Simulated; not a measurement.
Consider the ligand exchange at the Si–C bond: `O[SiH2]/C=C\[SiH2]O` + `O[SiH2]F` → `O[SiH2]O[SiH2]F` + `C=C[SiH2]O`.

Program: an electronic-structure code. Geometries: PBE0-D4/def2-TZVP. ΔE: electronic, gas phase. CCSD(T)/CBS is the MP2 limit (def2-TZVPP, def2-QZVPP) plus CCSD(T) − MP2 in def2-TZVPP, frozen cores. Functionals use def2-TZVPP. B3LYP here is the variant with VWN-RPA as its local correlation; programs differ in this. One conformer a species, not always the lowest.

`O[SiH2]/C=C\[SiH2]O`:

Z-matrix (Å, degrees):
```
Si
C 1 1.863
O 1 1.668 2 112.9
H 1 1.488 2 107.3 3 -120.2
H 1 1.480 2 112.7 3 118.4
C 2 1.339 1 128.0 3 -38.9
H 2 1.093 1 114.5 3 140.1
H 3 0.959 1 116.7 2 -73.4
Si 6 1.870 2 129.3 1 -2.3
H 6 1.094 2 116.9 1 178.4
O 9 1.636 6 114.0 2 -10.5
H 9 1.493 6 106.9 2 114.3
H 9 1.484 6 108.0 2 -129.1
H 11 0.968 9 116.4 6 53.7
```

`O[SiH2]F`:

```xyz
6

O     0.470    1.022   -0.596
Si    0.019   -0.276    0.280
F    -0.115   -1.570   -0.644
H    -0.161    1.420   -1.197
H     1.099   -0.516    1.254
H    -1.311   -0.080    0.903
```

`O[SiH2]O[SiH2]F`:

Cartesian coordinates in Å:
```
O 2.174 -0.767 -0.653
Si 0.895 0.200 -0.977
O -0.094 0.330 0.320
Si -1.488 -0.069 1.038
F -2.532 1.119 0.840
H 2.861 -0.438 -0.072
H 0.175 -0.454 -2.090
H 1.340 1.574 -1.307
H -2.073 -1.276 0.412
H -1.257 -0.220 2.489
```

`C=C[SiH2]O`:

```xyz
10

C     1.571   -0.160    0.444
C     0.326   -0.464    0.801
Si   -1.166    0.171   -0.104
O    -0.736    0.988   -1.471
H     1.774    0.494   -0.400
H     2.438   -0.539    0.977
H     0.181   -1.119    1.661
H    -2.055   -0.982   -0.426
H    -1.919    1.142    0.726
H    -0.414    0.470   -2.209
```

| species | B3LYP-D4 energy (Eh) |
| --- | --- |
| `O[SiH2]/C=C\[SiH2]O` | -810.72208 |
| `O[SiH2]F` | -466.59584 |
| `O[SiH2]O[SiH2]F` | -832.68849 |
| `C=C[SiH2]O` | -444.67343 |

Q: Work out ΔE.

A: ΔE = (-832.68849) + (-444.67343) − (-810.72208) − (-466.59584) = -0.04400 Eh = -1.20 eV. CCSD(T)/CBS gives -1.24 eV.

Largest T1 diagnostic among the species: 0.012.

The D4 term adds +0.09 eV with B3LYP and +0.05 eV with PBE0; it sums over pairs of atoms, weighted by their polarisabilities, and B3LYP, whose exchange is more repulsive, gets the larger term. In def2-TZVPP, CCSD(T) changes the Hartree–Fock value by +0.35 eV (the triples alone add +0.06 eV) and MP2 changes it by +0.35 eV. From PBE to PBE0 (25 % exact exchange), in def2-TZVPP and without D4, ΔE moves by −0.09 eV.

Wall-clock times of runs on species here (6 to 14 atoms): PBE0-D4/def2-TZVPP single point (4 runs), 1.4 to 51 s each on 2 to 4 threads, plus one NVIDIA H100 GPU for one of the runs; MP2/def2-QZVPP single point (4 runs), 7.5 to 40 s each on 2 to 4 threads, plus one NVIDIA H100 GPU for one of the runs; PBE0-D4/def2-TZVP relaxation (4 runs), 12 to 77 s each on 2 to 4 threads, plus one NVIDIA H100 GPU for one of the runs; PBE0-D4/def2-TZVP vibrational analysis (3 runs), 38 s to 4 min each on 2 to 4 threads. They ran on AMD EPYC 7R13 or Arm Neoverse V1 (where recorded). Some hosts and some GPUs were shared, and the program was a development build.
